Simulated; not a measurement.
Species: the polonium ion Po75+. Configuration: [He] 2s2 2p5 (the NIST ground configuration). All-electron calculation, scalar-relativistic Kohn-Sham, SCAN, spin-polarised, spherical densities, finite nucleus; open shells are filled with parallel spins first (spin-orbit coupling, left out, can overturn this in heavy ions); meta-GGA in the generalised Kohn-Sham scheme; Fermi nuclear charge, rms radius 5.5628 fm. Program: a radial shooting solver on a logarithmic mesh with Libxc functionals.

Normalised radial functions P(r) = r R(r), r in bohr:

```
   r/bohr * 1s up, o 1s down, + 2p down (the largest magnitude, 7.08, reaches the edge; | marks zero, & curves that meet)
0.0006627 +             &
0.0007413 +              &
0.0008225 +               &
0.0009127 +                 &
 0.001021 +                  &
 0.001133 +                    &
 0.001257 +                     &
 0.001406 +                       &
  0.00156 +                         &
 0.001731 |+                         &
 0.001936 |+                           &
 0.002148 |+                             &
 0.002384 |+                               &
 0.002666 |+                                  &
 0.002958 |+                                    &
 0.003283 | +                                     &
 0.003672 | +                                       &
 0.004074 | +                                         &
 0.004521 |  +                                          &
 0.005056 |  +                                            &
  0.00561 |   +                                             &
 0.006225 |   +                                               &
 0.006963 |    +                                               &
 0.007726 |     +                                               &
 0.008573 |      +                                               &
 0.009589 |       +                                              &
  0.01064 |        +                                             &
  0.01181 |          +                                          &
  0.01321 |           +                                       &
  0.01465 |             +                                   &
  0.01626 |               +                               &
  0.01819 |                 +                          &
  0.02018 |                   +                    &
  0.02239 |                     +              &
  0.02504 |                       +       &
  0.02779 |                         + &
  0.03083 |                       &   +
  0.03449 |                  &         +
  0.03827 |              &              +
  0.04246 |           &                  +
   0.0475 |       &                      +
   0.0527 |     &                        +
  0.05848 |   &                        +
  0.06541 | &                        +
  0.07258 |&                       +
  0.08053 |&                    +
  0.09007 &                 +
  0.09995 &              +
   0.1109 &           +
    0.124 &        +
   0.1376 &     +
   0.1527 &   +
   0.1708 & +
   0.1895 &+
   0.2103 &+
   0.2352 &
    0.261 &
   0.2896 &
    0.324 &
   0.3595 &
   0.3989 &
   0.4461 &
    0.495 &
```

1s up: eigenvalue -101080 eV, 0 radial nodes, <r> = 0.0155 bohr, 90 % of the charge inside 0.0285 bohr. 1s down: eigenvalue -101057 eV, 0 radial nodes, <r> = 0.0155 bohr, 90 % of the charge inside 0.0285 bohr. 2p down: eigenvalue -21599 eV, 0 radial nodes, <r> = 0.0583 bohr, 90 % of the charge inside 0.0947 bohr.

Time and hardware: the calculation behind this took 0.09 s on one thread (processor not recorded).
